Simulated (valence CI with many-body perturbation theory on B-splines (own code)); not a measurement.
**Fr⁵⁺: what the settings do**

Computed by configuration interaction combined with many-body perturbation theory (CI+MBPT): four valence electrons over a frozen Dirac-Fock core [Xe] 4f14 5d10, a basis of 6 s, 6 p, 5 d, 3 f, 1 g functions for each j, with the one-electron correlation potential Σ1 (screened to all orders), the two-electron term Σ2, the three-electron term Σ3, Breit, model QED; selected single and double excitations, second order for the rest, scaled by the run's own slope (own B-spline code, finite nucleus).

With an open or low-lying f shell, different configurations can be misplaced against each other by up to about 5,000 cm⁻¹. No measured levels were compared; by estimate levels hold to about 250 cm⁻¹ or 0.2 % of their energy and the worst to 1 %, as in measured heavy ions of charge 2 to 7; those with d or f electrons hold less well.

The reference run has the lowest level (6s^2 6p1/2^2) J=0 and an ionisation energy of 68.0697 eV. Its largest variational space holds 9999 state functions.

Levels are named by their leading jj configuration (3d3/2^4 stands for four electrons in 3d with j = 3/2), which in mixed levels can hold well under half, so a name can repeat and another be missing. Letters in brackets count levels of one name in rising energy.

Changed runs:
A. selection threshold (hartree) 2e-08 → 1e-05; natural orbitals for correlation on → off
B. averaging of valence orbitals over low configurations on → off
C. scale of Σ1 1 → 0; scale of Σ2 1 → 0; three-electron term on → off
D. Davidson iteration limit 60 → 2 (bad on purpose)

Excitation energies of the reference run in cm⁻¹, and shifts in cm⁻¹:

```tsv
Level	Reference	A	B	C	D
(6s^2 6p1/2 6p3/2) J=1	42953	-263	+14	-3058	+0.5
(6s^2 6p1/2 6p3/2) J=2	48892	-25	+10	-2917	+1.1
(6s^2 6p3/2^2) J=2	97035	-151	+16	-5882	+1.5
(6s^2 6p3/2^2) J=0	112271	+505	-0.2	-5107	+0.1
(6s 6p1/2^2 6p3/2) J=2	153870	-727	+43	-9452	+0.6
(6s 6p1/2^2 6p3/2) J=1	172801	-71	+30	-7176	+0.8
(6s 6p1/2 6p3/2^2) J=2 [a]	192352	-748	+52	-11916	+0.8
(6s^2 6p1/2 6d3/2) J=2	196355	-105	+44	-9740	+1.7
(5f5/2 6s^2 6p1/2) J=3	197894	+624	+296	+1713	+0.9
(6s 6p1/2 6p3/2^2) J=3	202167	-371	+49	-11167	+1.5
(5f7/2 6s^2 6p1/2) J=3	203807	+616	+280	+1294	+1.2
(5f7/2 6s^2 6p1/2) J=4	205912	+849	+282	+979	+0.4
Ionisation energy (eV)	68.0697	-0.0788	+0.0035	-1.2769	0
```

Run D: The Davidson iterations stopped at their limit.

Timing: 5 timed runs behind this (1 unconverged or failed) lasted 84 to 90 s of wall time each (median 89 s), on one thread of Arm Neoverse V2. The hosts were shared with other jobs.
